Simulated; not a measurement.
Task: Fm LXVIII, configuration [Ar] 3d10 4s2 4p3. Method: non-relativistic Kohn-Sham, TPSS, spin-polarised, spherical densities, point nucleus; open shells are filled with parallel spins first (spin-orbit coupling, left out, can overturn this in heavy ions); meta-GGA in the generalised Kohn-Sham scheme; relativity is left out, which matters for an element this heavy; computed with a radial shooting solver on a logarithmic mesh with Libxc functionals. Some entries of the table are withheld. Estimate them.

orbital,occ.,eigenvalue (eV),<r^2> (bohr^2),r(max) (bohr)
1s up,1,-123772.3,0.0003049,0.01004
1s down,1,-123767.7,0.0003049,0.01004
2s up,1,-25277.91,0.004632,0.05411
2s down,1,-25276.17,0.004631,0.05411
2p up,3,-24664.77,0.003393,0.04184
2p down,3,-24661.17,0.003393,0.04184
3s up,1,-9421.556,0.02640,0.1438
3s down,1,-9418.378,0.02637,0.1438
3p up,3,-9131.998,0.02389,0.1344
3p down,3,-9127.742,0.02387,0.1344
3d up,5,-8606.979,0.01781,0.1042
3d down,5,-8602.710,0.01780,0.1042
4s up,1,-4822.737,0.09420,0.2902
4s down,1,-4797.231,0.09436,0.2903
4p up,3,-4688.819,0.09123,(1)
4p down,0,-4663.990,0.09133,(2)
4d up,0,-4456.253,0.08297,0.2663
4d down,0,-4434.530,0.08288,0.2658
5s up,0,-2921.942,0.2498,0.4949
5s down,0,-2913.938,0.2503,0.4953

Result: 
(1) 4p up r(max) (bohr): 0.2841
(2) 4p down r(max) (bohr): 0.2841

The run behind this took 0.15 s of wall time on one thread (processor not recorded).
